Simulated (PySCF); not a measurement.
# Size series: flake SiC sheet

All values: TDDFT PBE/6-31G*, gas phase, PySCF SCF with an in-house response code, fitting set def2-universal-JFIT, grid level 1 (kernel 0), vertical, one conformer each, geometries GFN2-xTB; core orbitals frozen in the response. The lowest 6 singlets were sought, and the brightest is taken among them. The runs took 2 to 5 CPU minutes each on shared server CPUs.

Some members have small gaps, where a closed-shell solution may not be the ground state. Some members have dark charge-transfer states, which this functional places too low. Tubes, flakes and crystal cuts are finite pieces capped as the formulas show; sizes are those of the cut before relaxation.

```json
{"rings": "5", "formula": "C10F12Si10", "HOMO-LUMO gap / eV": "1.32", "S1 / eV": "1.42", "vertical IP (ΔSCF) / eV": "6.14", "T1 (TDA) / eV": "1.26", "HOMO / eV": "-4.42"}
{"rings": "8", "formula": "C15H16Si15", "HOMO-LUMO gap / eV": "0.45", "S1 / eV": "0.54", "vertical IP (ΔSCF) / eV": "5.37", "T1 (TDA) / eV": "0.43", "HOMO / eV": "-3.82"}
{"rings": "11", "formula": "C20F20Si20", "HOMO-LUMO gap / eV": "0.26", "S1 / eV": "0.33", "vertical IP (ΔSCF) / eV": "5.41", "T1 (TDA) / eV": "0.25", "HOMO / eV": "-3.91"}
```

Hardware for the timed run behind this: 8 threads of Arm Neoverse V1. The host was shared with other jobs.
